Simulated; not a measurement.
Reactions of CH₅BGaNS (`[GaH2][NH]B1CS1`).

Calculated with an electronic-structure code (gas phase, PBE0-D4/def2-TZVP geometries, no zero-point term in ΔE). CCSD(T)/CBS adds triple-zeta CCSD(T) − MP2 to the extrapolated MP2 energy (def2 sets, frozen cores). This one scheme is used for every species. For Ga outer-core shells are correlated without core-valence functions, which leaves a few kJ/mol of doubt a bond. Scalar relativity is left out up to krypton. Each species was taken in one conformer, which may not be the lowest.

Q: Order these by ΔE at CCSD(T)/CBS, lowest first. (Best estimate.)
A. `[GaH2][NH]B1CS1` + `[SiH3]N[SiH3]` → `[SiH3][N]([SiH3])[GaH2]` + `NB1CS1`
B. `[GaH2][NH]B1CS1` + `BO` → `OB1CS1` + `B[NH][GaH2]`
C. `[GaH2][NH]B1CS1` + H₂ → `B1CS1` + `[NH2][GaH2]`
D. `[GaH2][NH]B1CS1` + `O[SiH](S)Cl` → `S[SiH](Cl)[O][GaH2]` + `NB1CS1`

A: D (-35.4 kJ/mol), A (-10.7 kJ/mol), B (+10.8 kJ/mol), C (+85.7 kJ/mol).

Largest T1 diagnostic: 0.016, for `B1CS1`.

Wall times of runs on species here: PBE0-D4/def2-TZVP vibrational analysis (12 runs), 0.15 s to 2.8 min each. They ran on 2 to 4 threads of various AMD EPYC, Arm Neoverse and Intel Xeon processors (where recorded), plus one NVIDIA H100 GPU for one of the runs. Some shared hosts and GPUs; development build.
